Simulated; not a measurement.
All-electron atom: Am VI in [Rn] 5f4 (the NIST ground configuration).

Calculated with a radial shooting solver on a logarithmic mesh with Libxc functionals: Dirac Kohn-Sham, LB94 model potential, spin-unpolarised, spherical densities, finite nucleus; open shells fill j = l - 1/2 first; Fermi nuclear charge, rms radius 5.9048 fm.

Energy parts (hartree):
part                   energy
kinetic            38059.6382
electron-nucleus  -79184.7056
Hartree            11140.4857
(The LB94 potential has no energy functional, so no total or exchange-correlation energy is given.)

Orbitals (lengths in bohr, moments of r in powers of bohr; <r^-3> diverges for s and p1/2):
orbital  occ.  eigenvalue (hartree)  <r^-3>  small-component weight
1s1/2       2             -4612.831       -                1.37e-01
2s1/2       2             -875.0463       -                3.26e-02
2p1/2       2             -846.5363       -                3.29e-02
2p3/2       4             -680.2017   39950                2.74e-02
3s1/2       2             -225.3800       -                1.12e-02
3p1/2       2             -211.9907       -                1.12e-02
3p3/2       4             -173.3799   10040                9.63e-03
3d3/2       4             -151.7924    1796                9.53e-03
3d5/2       6             -144.0939    1354                9.13e-03
4s1/2       2             -60.43749       -                4.11e-03
4p1/2       2             -54.28495       -                4.03e-03
4p3/2       4             -44.11210    2675                3.40e-03
4d3/2       4             -34.19735   454.1                3.20e-03
4d5/2       6             -32.34201   332.5                3.05e-03
4f5/2       6             -19.31248   84.35                2.72e-03
4f7/2       8             -18.81211   78.57                2.66e-03
5s1/2       2             -15.59032       -                1.40e-03
5p1/2       2             -13.12255       -                1.30e-03
5p3/2       4             -10.56055   667.4                1.07e-03
5d3/2       4              -6.90359   96.06                8.72e-04
5d5/2       6              -6.51856   69.13                8.21e-04
6s1/2       2              -4.24532       -                3.75e-04
6p1/2       2              -3.46589       -                3.15e-04
6p3/2       4              -2.97057   126.2                2.46e-04
5f5/2       4              -2.56821   9.863                4.58e-04
5f7/2       0              -2.51213   9.037                4.42e-04
6d3/2       0              -2.00845   13.54                1.57e-04
6d5/2       0              -1.95428   9.803                1.48e-04
7s1/2       0              -1.81966       -                1.14e-04

The highest occupied level is 5f5/2 at -69.884 eV. The electron density at the nucleus is 7.893e+06 e/bohr^3. Summed over all electrons, <r^2> = 42.76 bohr^2, which gives a Langevin (diamagnetic) susceptibility term of -33.9 x 10^-6 cm^3/mol.

The calculation behind this needed 0.16 s of wall time on one thread (processor not recorded).
